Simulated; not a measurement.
Consider the substitution at a C–Cl bond: `C=CCCl` + `OC(F)(F)F` → `C=CCOC(F)(F)F` + HCl.

Gas-phase electronic energies from the program, PBE0-D4/def2-TZVP geometries. CCSD(T)/CBS adds triple-zeta CCSD(T) − MP2 to the extrapolated MP2 energy (def2 sets, frozen cores). This one scheme is used for every species. Functionals use def2-TZVPP. One conformer a species, not always the lowest.

```tsv
level	ΔE (kJ/mol)	difference from CCSD(T)/CBS
r2SCAN-D4	18.7	-0.2
PBE0-D4	21.9	3.0
ωB97M-V	16.9	-2.0
r2SCAN	20.1	1.2
SCS-MP2/def2-TZVPP	20.0	1.1
CCSD/def2-TZVPP	15.5	-3.4
HF/def2-QZVPP	19.6	0.7
SCS-MP2/def2-QZVPP	22.0	3.1
HF/CBS(def2)	19.6	0.7
CCSD/CBS(def2)	18.9	0.0
CCSD(T)/CBS	18.9	0
```

Largest T1 diagnostic among the species: 0.012.

The D4 term adds −4.5 kJ/mol with B3LYP and −3.0 kJ/mol with PBE0; it sums over pairs of atoms, weighted by their polarisabilities, and B3LYP, whose exchange is more repulsive, gets the larger term.

B3LYP here is the variant with VWN-RPA as its local correlation; programs differ in this.

CCSD(T)/CBS has its own doubt, a few kJ/mol and more with outer-core shells, so smaller differences from it don't rank the levels.

Wall-clock times of runs on species here (2 to 9 atoms): CCSD(T)/def2-QZVPP single point, 0.95 s on 2 threads; PBE0-D4/def2-TZVP vibrational analysis (3 runs), 1.5 to 64 s each on 2 to 4 threads. The processor was Arm Neoverse V1 (where recorded). Some hosts were shared, so the times are rough. The program was a development build.
